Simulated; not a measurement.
The numbers below are computed, except where a source is named.
Species: Pa72+. Configuration: [Ar] 3d1. Level of theory: scalar-relativistic Kohn-Sham, SCAN, spin-polarised, spherical densities, finite nucleus; open shells are filled with parallel spins first (spin-orbit coupling, left out, can overturn this in heavy ions); meta-GGA in the generalised Kohn-Sham scheme; Fermi nuclear charge, rms radius 5.6995 fm (a radial shooting solver on a logarithmic mesh with Libxc functionals).

Unscreened Slater integrals over Kohn-Sham orbitals (hartree). They are taken over the spin-up orbitals.

integral,value
"F0(3d,3d)",7.0346
"F2(3d,3d)",3.6485
"F4(3d,3d)",2.3635
"F0(3d,3p)",6.5327
"F2(3d,3p)",3.1297
"G1(3d,3p)",3.3019
"G3(3d,3p)",2.2253
"F0(3d,3s)",6.5704
"G2(3d,3s)",2.6821
"F0(3d,2p)",8.8749
"F2(3d,2p)",2.7249
"G1(3d,2p)",2.5920
"G3(3d,2p)",1.4928
"F0(3p,3p)",6.2523
"F2(3p,3p)",3.1099
"F0(3p,3s)",6.2696
"G1(3p,3s)",4.0790
"F0(3p,2p)",8.2904
"F2(3p,2p)",2.1408
"G0(3p,2p)",0.86877
"G2(3p,2p)",0.96007
"F0(3s,3s)",6.3024
"F0(3s,2p)",8.2232
"G1(3s,2p)",0.87418
"F0(2p,2p)",17.005
"F2(2p,2p)",7.9924

Derived for the open shells (J is the average intra-shell exchange parameter used in DFT+U). 3d: Racah B = F2/49 - 5 F4/441 = 0.04766 hartree, C = 35 F4/441 = 0.1876 hartree, C/B = 3.94, F4/F2 = 0.648, J = (F2 + F4)/14 = 0.4294 hartree.

Time and hardware: the run behind this took 0.11 s of wall time on one thread (processor not recorded).
